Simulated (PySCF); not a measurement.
Molecule: SMILES C1=CC[C@]1(OC)C, C6H10O.

Geometry (Å), atoms numbered from 1 in this order:
```xyz
17

C     1.900   -0.967   -0.461
O     1.232   -0.279    0.569
C    -0.124    0.020    0.325
C    -0.990   -1.217    0.104
C    -0.673    0.982    1.360
C    -0.923    1.938    0.474
C    -0.383    1.176   -0.704
H     1.587   -2.014   -0.524
H     1.745   -0.489   -1.435
H     2.959   -0.929   -0.208
H    -2.039   -0.931    0.101
H    -0.755   -1.693   -0.846
H    -0.821   -1.929    0.909
H    -0.797    0.875    2.421
H    -1.354    2.921    0.534
H     0.524    1.599   -1.131
H    -1.094    0.948   -1.498
```

Frames of a GFN2-xTB Langevin trajectory at 600 K; GIAO PBE0/pcSseg-1 shieldings in PySCF, gas phase, non-relativistic; equivalent atoms averaged within each frame.

δ = σ(ref) − σ, references computed at the same level: 13C (186.93 ppm), 1H (31.72 ppm) against TMS; H2O for 17O (336.08 ppm). The references are static minima.

Task: How do the shifts (ppm) fluctuate along the trajectory?

Result: 
```tsv
time (fs)	C5	C6	C3	C1	C7	C4	O2	H14	H15	H8/H9/H10
250	162.1	155.7	90.8	59.1	49.4	17.5	90.6	7.70	7.44	3.86
425	174.3	152.3	91.9	54.5	42.0	29.6	52.4	8.02	5.85	3.68
625	172.7	159.1	90.8	57.2	38.0	23.0	50.9	8.56	7.29	4.38
800	148.3	154.2	80.7	63.4	51.1	34.6	64.4	6.06	7.34	4.13
1000	163.1	151.3	85.1	64.3	34.8	32.5	88.9	6.48	7.80	4.43
mean of frames	164.1	154.5	87.9	59.7	43.1	27.5	69.4	7.36	7.15	4.09
standard deviation	10.4	3.1	4.8	4.2	7.1	7.1	19.3	1.06	0.75	0.33
```

5 frames give an uncertainty of the mean of about the standard deviation over 2.2 at best, since frames this close in time may not be independent; classical motion lacks zero-point vibration, and the reference would need the same averaging.

Cost: 5 timed runs behind this (PBE0/pcSseg-1 NMR shielding; inputs of 17 atoms) took 35 to 38 s of wall time each (median 37 s), on one thread of Arm Neoverse N1. The hosts were shared with other jobs.
